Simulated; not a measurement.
A set of 12 reactions (substitution), with CCSD(T)/CBS values in kJ/mol:

| reaction | ΔE |
| --- | --- |
| `CC1=CC(C)=[O+][Sn-]([CH3])[O]1` + `[OH][Al]([Cl])[Cl]` → `CC1=CC(C)=[O+][Al-]([Cl])([Cl])[O]1` + `[CH3][Sn][OH]` | -62.0 |
| `C[CH](C)[Al]([Cl])[Cl]` + `[NH2][AlH][Cl]` → `C[NH][AlH][Cl]` + `C[CH2][Al]([Cl])[Cl]` | 33.5 |
| `F[SiH2]C[SiH3]` + `OCF` → `FCOC[SiH3]` + `F[SiH3]` | 118.4 |
| `C[N]([ZnH])C=O` + `OB(O)S` → `O=COB(O)S` + `C[NH][ZnH]` | 55.5 |
| `CC(Cl)OBF` + HI → `CC(Cl)I` + `OBF` | -25.2 |
| `B[NH][GaH][CH3]` + `[OH][SnH]([OH])[Br]` → `C[O][SnH]([OH])[Br]` + `B[NH][GaH2]` | 99.9 |
| `N=C(F)CN` + `N[SiH3]` → `NCN[SiH3]` + `N=CF` | 54.5 |
| `N=C(F)CN` + H₂Te → `NC[TeH]` + `N=CF` | 34.2 |
| `CS/C(C)=C/C(C)=O` + `[SiH3][TeH]` → `CC(=O)[Te][SiH3]` + `C=C(C)SC` | 14.0 |
| `SCC1CO1` + HI → `IC1CO1` + CH₃SH | 22.6 |
| `NC=C(O)O` + H–F → `OC(O)=CF` + NH₃ | 45.1 |
| `FC(F)O[C@@H](F)[C@H](F)C(F)F` + HI → `FC(F)C(F)I` + `FCOC(F)F` | 25.6 |

Isolated molecules relaxed with PBE0-D4/def2-TZVP; ΔE leaves out vibrations. CCSD(T)/CBS adds triple-zeta CCSD(T) − MP2 to the extrapolated MP2 energy (def2 sets, frozen cores). This one scheme is used for every species. Functionals use def2-TZVPP. Elements past krypton have def2 core potentials. For Br, Ga, I, Sn, Te outer-core shells are correlated without core-valence functions, which leaves a few kJ/mol of doubt a bond. Scalar relativity is left out up to krypton. One conformer a species, not always the lowest.

(1) Give the mean, mean absolute and largest difference (level minus CCSD(T)/CBS, kJ/mol) for: PBE-D4, r2SCAN-D4, PBE0-D4, ωB97X-V, B2PLYP, r2SCAN, MP2/def2-TZVPP, SCS-MP2/def2-TZVPP, CCSD/def2-TZVPP, HF/def2-QZVPP, SCS-MP2/def2-QZVPP, HF/CBS(def2), MP2/CBS(def2), CCSD/CBS(def2). (Estimate.)

The largest T1 diagnostic in the set is 0.017, for `C[N]([ZnH])C=O` (customary mark 0.02).

CCSD(T)/CBS is a level of theory with its own doubt, and the functionals carry their triple-zeta basis error, so these figures describe this set and don't rank the functionals.

Answers

(1) The program gave:
```csv
level,mean,mean absolute,largest
PBE-D4,-2.4,3.6,-7.1
r2SCAN-D4,0.9,5.1,11.2
PBE0-D4,1.4,3.8,9.4
ωB97X-V,1.2,8.1,15.9
B2PLYP,-1.2,4.1,7.6
r2SCAN,0.5,5.1,10.9
MP2/def2-TZVPP,2.3,3.1,10.2
SCS-MP2/def2-TZVPP,-0.2,1.5,-4.1
CCSD/def2-TZVPP,2.3,5.5,12.5
HF/def2-QZVPP,0.2,13.5,26.9
SCS-MP2/def2-QZVPP,-1.3,1.8,-3.7
HF/CBS(def2),0.1,13.5,26.9
MP2/CBS(def2),0.6,6.1,-13.7
CCSD/CBS(def2),0.6,1.8,-3.5
```

Wall-clock times of runs on species here (2 to 19 atoms): PBE-D4/def2-TZVPP single point (44 runs), 0.2 to 11 s each on 2 to 4 threads, plus one NVIDIA H100 GPU for 4 of the runs; wB97X-V/def2-TZVPP single point (44 runs), 0.4 to 18 s each on 2 to 4 threads, plus one NVIDIA H100 GPU for 4 of the runs; MP2/def2-QZVPP single point (32 runs), 4.3 to 48 s each on 2 to 4 threads, plus one NVIDIA H100 GPU for 6 of the runs; PBE0-D4/def2-TZVP vibrational analysis (36 runs), 1.2 s to 6 min each on 2 to 4 threads, plus one NVIDIA H100 GPU for 2 of the runs. They ran on various AMD EPYC, Arm Neoverse and Intel Xeon processors (where recorded). Some hosts and some GPUs were shared with other jobs. The program was a development build.
